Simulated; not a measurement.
A set of 12 reactions (group exchange), with CCSD(T)/CBS values in kJ/mol:

```csv
reaction,ΔE
`C[SiH]1[O][Al]1[OH]` + `CCB(O)OC` → `COB(O)C(C)C` + `[OH][Al]1[O][SiH2]1`,54.5
`CO[SiH](O)O` + `CCC#CCCCCC` → `CC[Si](O)(O)OC` + `CCC#CCCC`,-38.3
`FB[SiH3]` + `N[SiH2][SiH3]` → `N[SiH]([SiH3])BF` + SiH₄,-3.8
`CC1([SiH3])C[SiH2]1` + `[F][Al]1[CH]=[CH]1` → `[F][Al]1[CH]=[C]1[SiH3]` + `CC1C[SiH2]1`,-1.7
`CO[SiH](O)O` + CH₄ → `CO[SiH](C)O` + H₂O,116.7
`ClC[SiH2][SeH]` + `[CH3][AlH2]` → `[AlH2][CH2][SiH2][SeH]` + `CCl`,-56.8
`BC[SiH2]O` + `C=C(F)[SiH3]` → `B/C=C(\F)[SiH3]` + `C[SiH2]O`,-8.6
`C[CH](C)[SbH2]` + `[SiH3]Cl` → `Cl[SiH2][SbH2]` + `CCC`,-59.2
`N[Si](N)(O)Cl` + `CC` → `CC[Si](N)(O)Cl` + NH₃,71.0
`[BH2][SnH2][NH2]` + `CCl` → `[BH2][SnH2][CH2]Cl` + NH₃,-0.3
`O=C[SiH2]CS` + `COC(O)S` → `CO[SiH2]CS` + `O=CC(O)S`,-159.6
`CC#[C][GeH2][OH]` + `CO[SiH](O)O` → `[OH][GeH2][O][SiH](O)O` + `CC#CC`,-116.5
```

Program: an electronic-structure code. Geometries: PBE0-D4/def2-TZVP. ΔE: electronic, gas phase. CCSD(T)/CBS is the MP2 limit (def2-TZVPP, def2-QZVPP) plus CCSD(T) − MP2 in def2-TZVPP, frozen cores. This one scheme is used for every species. DFT in def2-TZVPP. B3LYP here is the variant with VWN-RPA as its local correlation; programs differ in this. def2 core potentials past Kr. For Ge, Sb, Se, Sn outer-core shells are correlated without core-valence functions, which leaves a few kJ/mol of doubt a bond. Scalar relativity is left out up to krypton. Each species was taken in one conformer, which may not be the lowest. Close contacts that the SMILES don't draw, and that count in the energies: Se···Al 2.70 Å in `[AlH2][CH2][SiH2][SeH]`; Cl···B 2.10 Å in `[BH2][SnH2][CH2]Cl`.

Task: Give the mean, mean absolute and largest difference (level minus CCSD(T)/CBS, kJ/mol) for: PBE0-D4, ωB97X-V, B2PLYP, B3LYP, HF/def2-TZVPP, MP2/def2-TZVPP, SCS-MP2/def2-TZVPP, CCSD(T)/def2-TZVPP, HF/def2-QZVPP, MP2/def2-QZVPP, SCS-MP2/def2-QZVPP, HF/CBS(def2), MP2/CBS(def2), CCSD/CBS(def2). (An estimate is asked.)

Result: the program gave:
| level | mean | mean absolute | largest |
| --- | --- | --- | --- |
| PBE0-D4 | -3.4 | 4.3 | -13.3 |
| ωB97X-V | 0.8 | 2.4 | 9.1 |
| B2PLYP | 1.8 | 4.9 | 12.0 |
| B3LYP | 2.7 | 7.4 | 18.0 |
| HF/def2-TZVPP | 8.9 | 14.4 | 64.4 |
| MP2/def2-TZVPP | -0.5 | 2.6 | -7.4 |
| SCS-MP2/def2-TZVPP | 2.3 | 3.9 | 10.6 |
| CCSD(T)/def2-TZVPP | 1.1 | 1.7 | 4.4 |
| HF/def2-QZVPP | 9.1 | 14.6 | 65.1 |
| MP2/def2-QZVPP | -1.1 | 2.8 | -8.6 |
| SCS-MP2/def2-QZVPP | 1.8 | 3.3 | 9.0 |
| HF/CBS(def2) | 9.1 | 14.6 | 65.2 |
| MP2/CBS(def2) | -1.6 | 2.8 | -8.8 |
| CCSD/CBS(def2) | 1.3 | 2.2 | 10.2 |

The largest T1 diagnostic in the set is 0.015, for `[OH][Al]1[O][SiH2]1` (customary mark 0.02).

CCSD(T)/CBS is a level of theory with its own doubt, and the functionals carry their triple-zeta basis error, so these figures describe this set and don't rank the functionals.

Wall-clock times of runs on species here (3 to 25 atoms): PBE0-D4/def2-TZVPP single point (44 runs), 0.2 to 13 s each on 2 to 4 threads, plus one NVIDIA H100 GPU for 7 of the runs; CCSD(T)/def2-QZVPP single point (10 runs), 1.4 s to 6.2 min each on 2 threads, plus one NVIDIA H100 GPU for 2 of the runs; PBE0-D4/def2-TZVP relaxation (44 runs), 0.8 to 75 s each on 2 to 4 threads, plus one NVIDIA H100 GPU for 8 of the runs; PBE0-D4/def2-TZVP vibrational analysis (28 runs), 0.8 s to 3.8 min each on 2 to 4 threads, plus one NVIDIA H100 GPU for one of the runs. They ran on various AMD EPYC, Arm Neoverse and Intel Xeon processors (where recorded). Some hosts and some GPUs were shared, and the program was a development build.
